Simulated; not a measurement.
The numbers below are computed, except where a source is named.
All-electron atom: Pu II in [Rn] 5f6 7s0.75 7p0.25 (fractional occupations, a model configuration).

Level of theory: scalar-relativistic Kohn-Sham, r2SCAN, spin-polarised, spherical densities, finite nucleus; open shells are filled with parallel spins first (spin-orbit coupling, left out, can overturn this in heavy ions); meta-GGA in the generalised Kohn-Sham scheme; Fermi nuclear charge, rms radius 5.8948 fm (a radial shooting solver on a logarithmic mesh with Libxc functionals).

Energy parts (hartree):
| part | energy |
|---|---|
| total | -29552.6026 |
| kinetic | 35025.0895 |
| electron-nucleus | -75040.2228 |
| Hartree | 10953.6116 |
| exchange-correlation | -491.0808 |

Orbitals (lengths in bohr, moments of r in powers of bohr; r(max) is where P^2 peaks; r(90%) holds 90 % of the orbital's charge):
1s up: occ. 1; eigenvalue (hartree) -4495.035; <1/r> 127.4; r(90%) 0.0245; r(max) 0.007815; <r> 0.01322
1s down: occ. 1; eigenvalue (hartree) -4495.035; <1/r> 127.4; r(90%) 0.0245; r(max) 0.007815; <r> 0.01322
2s up: occ. 1; eigenvalue (hartree) -848.9538; <1/r> 30.08; r(90%) 0.0868; r(max) 0.04671; <r> 0.05548
2s down: occ. 1; eigenvalue (hartree) -848.9542; <1/r> 30.08; r(90%) 0.0868; r(max) 0.04671; <r> 0.05548
2p up: occ. 3; eigenvalue (hartree) -700.3172; <1/r> 24.83; r(90%) 0.0851; r(max) 0.04015; <r> 0.05199
2p down: occ. 3; eigenvalue (hartree) -700.3172; <1/r> 24.83; r(90%) 0.0851; r(max) 0.04015; <r> 0.05199
3s up: occ. 1; eigenvalue (hartree) -216.5315; <1/r> 11.08; r(90%) 0.210; r(max) 0.1323; <r> 0.1431
3s down: occ. 1; eigenvalue (hartree) -216.5012; <1/r> 11.08; r(90%) 0.210; r(max) 0.1323; <r> 0.1431
3p up: occ. 3; eigenvalue (hartree) -175.3398; <1/r> 9.606; r(90%) 0.221; r(max) 0.1356; <r> 0.1478
3p down: occ. 3; eigenvalue (hartree) -175.3082; <1/r> 9.607; r(90%) 0.221; r(max) 0.1356; <r> 0.1478
3d up: occ. 5; eigenvalue (hartree) -140.5842; <1/r> 8.880; r(90%) 0.208; r(max) 0.1111; <r> 0.1347
3d down: occ. 5; eigenvalue (hartree) -140.5603; <1/r> 8.880; r(90%) 0.208; r(max) 0.1111; <r> 0.1347
4s up: occ. 1; eigenvalue (hartree) -56.30131; <1/r> 4.836; r(90%) 0.442; r(max) 0.2944; <r> 0.3092
4s down: occ. 1; eigenvalue (hartree) -56.28660; <1/r> 4.834; r(90%) 0.442; r(max) 0.2945; <r> 0.3093
4p up: occ. 3; eigenvalue (hartree) -42.80699; <1/r> 4.240; r(90%) 0.481; r(max) 0.3154; <r> 0.3336
4p down: occ. 3; eigenvalue (hartree) -42.79731; <1/r> 4.238; r(90%) 0.481; r(max) 0.3155; <r> 0.3337
4d up: occ. 5; eigenvalue (hartree) -29.53452; <1/r> 3.827; r(90%) 0.511; r(max) 0.3184; <r> 0.3460
4d down: occ. 5; eigenvalue (hartree) -29.52267; <1/r> 3.826; r(90%) 0.511; r(max) 0.3184; <r> 0.3460
4f up: occ. 7; eigenvalue (hartree) -15.64521; <1/r> 3.482; r(90%) 0.526; r(max) 0.2761; <r> 0.3406
4f down: occ. 7; eigenvalue (hartree) -15.61996; <1/r> 3.482; r(90%) 0.526; r(max) 0.2762; <r> 0.3405
5s up: occ. 1; eigenvalue (hartree) -12.79771; <1/r> 2.180; r(90%) 0.906; r(max) 0.6106; <r> 0.6426
5s down: occ. 1; eigenvalue (hartree) -12.71007; <1/r> 2.191; r(90%) 0.902; r(max) 0.6090; <r> 0.6403
5p up: occ. 3; eigenvalue (hartree) -8.61593; <1/r> 1.878; r(90%) 1.03; r(max) 0.6785; <r> 0.7236
5p down: occ. 3; eigenvalue (hartree) -8.49097; <1/r> 1.890; r(90%) 1.02; r(max) 0.6762; <r> 0.7203
5d up: occ. 5; eigenvalue (hartree) -4.25539; <1/r> 1.565; r(90%) 1.23; r(max) 0.7638; <r> 0.8461
5d down: occ. 5; eigenvalue (hartree) -4.09586; <1/r> 1.576; r(90%) 1.23; r(max) 0.7606; <r> 0.8422
5f up: occ. 6; eigenvalue (hartree) -0.35242; <1/r> 0.9824; r(90%) 2.26; r(max) 0.9911; <r> 1.379
5f down: occ. 0; eigenvalue (hartree) -0.19018; <1/r> 0.9530; r(90%) 2.44; r(max) 0.9901; <r> 1.457
6s up: occ. 1; eigenvalue (hartree) -2.12679; <1/r> 0.9321; r(90%) 2.02; r(max) 1.297; <r> 1.417
6s down: occ. 1; eigenvalue (hartree) -1.98314; <1/r> 0.9131; r(90%) 2.06; r(max) 1.306; <r> 1.442
6p up: occ. 3; eigenvalue (hartree) -1.12304; <1/r> 0.7348; r(90%) 2.54; r(max) 1.555; <r> 1.758
6p down: occ. 3; eigenvalue (hartree) -1.02016; <1/r> 0.7162; r(90%) 2.60; r(max) 1.574; <r> 1.793
7s up: occ. 0.75; eigenvalue (hartree) -0.35039; <1/r> 0.3291; r(90%) 5.47; r(max) 3.332; <r> 3.787
7p up: occ. 0.25; eigenvalue (hartree) -0.20155; <1/r> 0.2483; r(90%) 7.14; r(max) 4.384; <r> 4.956

The highest occupied level is 7p up at -5.484 eV. The density falls to 0.001 e/bohr^3 at r = 4.60 bohr. Summed over all electrons, <r^2> = 76.35 bohr^2, which gives a Langevin (diamagnetic) susceptibility term of -60.5 x 10^-6 cm^3/mol. The electron density at the nucleus is 8.022e+06 e/bohr^3 (large components only). Spin moment in Bohr magnetons: 7. The spin density at the nucleus is 141.2 e/bohr^3 (1s 0.7, 2s -0.7, 3s -22.4, 4s 29.0, 5s -98.6, 6s 87.6, 7s 145.5).

The calculation behind this took 0.38 s of wall time on one thread (processor not recorded).
